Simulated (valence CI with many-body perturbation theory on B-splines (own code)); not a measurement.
**Fl LXXXIII: E2, M1 decay**

Method: configuration interaction combined with many-body perturbation theory (CI+MBPT): four valence electrons over a frozen Dirac-Fock core [Ar] 3d10, radial functions for each j: 11 s, 11 p, 9 d, 7 f, 5 g, 2 h, 1 i, with the one-electron correlation potential Σ1, the two-electron term Σ2, the three-electron term Σ3, Breit, model QED; selected CI, second order for the rest (own B-spline code, finite nucleus).

No measured spectrum was set against this ion. As an estimate, large intervals hold to a few tenths of a per cent, small ones and those within an open d or f shell to about a per cent. The start configuration was taken from a lighter ion of the sequence.

Lines 1 to 17 of 17 in falling wavelength, among levels below 2951.3 eV, chosen from the decays that carry over 1 % of a level's rate. Wavelengths and rates use the calculated energies. Electric multipoles are in the length gauge, E1 and E2 with the static RPA response of the core. Weak lines are less certain than strong ones. Lines between different terms over intervals too small for the method are left out, as are lines whose strength nearly cancels.

Levels are named by their leading jj configuration (3d3/2^4 stands for four electrons in 3d with j = 3/2), which in mixed levels can hold well under half, so a name can repeat and another be missing. Letters in brackets count levels of one name in rising energy.

| λ vac (Å) | Upper | Lower | Type | A (s⁻¹) | Branch % |
| --- | --- | --- | --- | --- | --- |
| 12.14 | (4s 4p1/2 4p3/2 4d5/2) J=4 [a] | (4s 4p1/2^2 4d5/2) J=3 | M1 | 4.82e+09 | 1.7 |
| 11.92 | (4s 4p1/2 4p3/2 4d5/2) J=5 | (4s 4p1/2^2 4d5/2) J=3 | E2 | 1.78e+09 | 3.3 |
| 11.85 | (4s^2 4p3/2 4d5/2) J=4 | (4s^2 4p1/2 4d5/2) J=3 | M1 | 4.62e+09 | 27.6 |
| 11.85 | (4s^2 4p3/2 4d5/2) J=4 | (4s^2 4p1/2 4d5/2) J=3 | E2 | 7.82e+08 | 4.7 |
| 11.82 | (4s^2 4p3/2 4d5/2) J=4 | (4s^2 4p1/2 4d5/2) J=2 | E2 | 1.45e+09 | 8.7 |
| 11.74 | (4s^2 4p1/2 4p3/2) J=1 | (4s^2 4p1/2^2) J=0 | M1 | 6.07e+09 | 100.0 |
| 11.67 | (4s^2 4p1/2 4p3/2) J=2 | (4s^2 4p1/2^2) J=0 | E2 | 1.93e+09 | 100.0 |
| 11.67 | (4s^2 4p3/2^2) J=2 | (4s^2 4p1/2 4p3/2) J=2 | M1 | 4.62e+09 | 8.6 |
| 11.67 | (4s^2 4p3/2^2) J=2 | (4s^2 4p1/2 4p3/2) J=2 | E2 | 3.49e+09 | 6.5 |
| 11.59 | (4s^2 4p3/2^2) J=2 | (4s^2 4p1/2 4p3/2) J=1 | M1 | 4.64e+09 | 8.6 |
| 11.59 | (4s^2 4p3/2^2) J=2 | (4s^2 4p1/2 4p3/2) J=1 | E2 | 1.56e+09 | 2.9 |
| 11.49 | (4s^2 4p3/2^2) J=0 | (4s^2 4p1/2 4p3/2) J=2 | E2 | 5.15e+09 | 17.4 |
| 11.42 | (4s^2 4p3/2^2) J=0 | (4s^2 4p1/2 4p3/2) J=1 | M1 | 9.65e+09 | 32.5 |
| 7.875 | (4s 4p1/2 4p3/2 4d3/2) J=4 | (4s^2 4p1/2 4p3/2) J=2 | E2 | 1.26e+10 | 5.6 |
| 7.826 | (4s 4p1/2^2 4d3/2) J=2 | (4s^2 4p1/2^2) J=0 | E2 | 1.47e+10 | 6.7 |
| 6.922 | (4s 4p1/2^2 4d5/2) J=2 | (4s^2 4p1/2^2) J=0 | E2 | 4.04e+10 | 1.6 |
| 6.553 | (4s^2 4p1/2 4f5/2) J=2 | (4s^2 4p1/2^2) J=0 | E2 | 4.52e+10 | 2.6 |

The calculation behind this took 3.8 min on one thread of Arm Neoverse V1. The host was shared, so the time is rough.
